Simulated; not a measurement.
System: AlOH5, charge 0, singlet. AlOH5 (SMILES O.[AlH3]).
B3LYP-D3(BJ)/def2-TZVP minimum from the program:
```
Al
H 1 1.5857
H 1 1.5959 2 118.18
H 1 1.5959 2 118.18 3 -152.84
O 1 2.0444 2 102.84 3 103.58
H 5 0.9659 1 112.40 2 -118.99
H 5 0.9659 6 107.94 1 124.52
```

Total energies in hartree. Open shells are spin-unrestricted; no spin-orbit coupling. Cores are frozen in correlated methods. No relativity. Where a partner has so few electrons that a lower coupled-cluster level is exact, that level stands in.

| species | HF/cc-pV(T+d)Z | CCSD(T)/cc-pV(T+d)Z | HF/cc-pV(Q+d)Z | CCSD(T)/cc-pV(Q+d)Z | CCSDT(Q)/cc-pV(T+d)Z |
|---|---|---|---|---|---|
| 1: AlOH5 (SMILES O.[AlH3]) | -319.73322 | -320.13250 | -319.74299 | -320.16646 | -320.13340 |
| 2: Al (doublet) | -241.87908 | -241.93131 | -241.88044 | -241.93374 | -241.93179 |
| 3: H (doublet) | -0.49981 | -0.49981 | -0.49995 | -0.49995 | -0.49981 |
| 4: O (triplet) | -74.81176 | -74.97396 | -74.81729 | -74.99357 | -74.97430 |

**Question.** Work out the atomisation energy (electronic, to ground-state atoms) in kcal/mol: take Hartree-Fock from cc-pV(Q+d)Z, extrapolate the CCSD(T) correlation energy as X^-3 (X = 3, 4), and add CCSDT(Q) - CCSD(T) in cc-pV(T+d)Z. 1 hartree = 627.51 kcal/mol.

**Answer.** 
Species 1: correlation (64·(-0.42347) - 27·(-0.39928))/37 = -0.44112; step -0.00090; E1 = -319.74299 + (-0.44112) + (-0.00090) = -320.18501
Species 2: correlation (64·(-0.05330) - 27·(-0.05223))/37 = -0.05408; step -0.00048; E2 = -241.88044 + (-0.05408) + (-0.00048) = -241.93500
Species 3: correlation (64·(0.00000) - 27·(0.00000))/37 = 0.00000; step +0.00000; E3 = -0.49995 + (0.00000) + (+0.00000) = -0.49995
Species 4: correlation (64·(-0.17628) - 27·(-0.16220))/37 = -0.18655; step -0.00034; E4 = -74.81729 + (-0.18655) + (-0.00034) = -75.00418
-1·E1 +1·E2 +5·E3 +1·E4 = 0.74608 hartree = 468.2 kcal/mol.
